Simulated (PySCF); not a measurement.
## Exercise with solution: oscillator strength and radiative lifetime

B(F)3(HOMe) (CH4BF3O), SMILES CO.FB(F)F (of its parts, which are bonded in the computed structure), neutral, multiplicity 1.

Geometry: r2SCAN-D4/def2-SVP. The structure was generated by enumeration; whether it is a known compound was not checked.

PySCF with TDA-M06-2X/def2-SVPD puts the first singlet state with f over 0.02 at 10.22 eV (vertical), with the transition dipole (-0.244, 0.172, -0.285) in atomic units.

Task: Find the oscillator strength, the wavelength and the radiative lifetime that this transition would have in vacuum if emission retraced absorption.

Result: 
|μ|² = 0.1703 au, so |μ| = 1.05 D. ΔE = 10.22/27.211 = 0.3756 hartree. f = (2/3) ΔE |μ|² = 0.043 (the program prints 0.043).
λ = 1239.84/10.22 = 121 nm; ν = 82430 cm⁻¹.
Einstein's coefficient A = 0.6670 ν² f s⁻¹ (ν in cm⁻¹) = 1.9e8 s⁻¹, so τ = 1/A = 5.2 ns. This state is S3; the lower singlets have f = 0.001, 0.002. The figure is the radiative limit of this one transition; relaxation, internal conversion, crossing to triplets and a medium change what is measured.
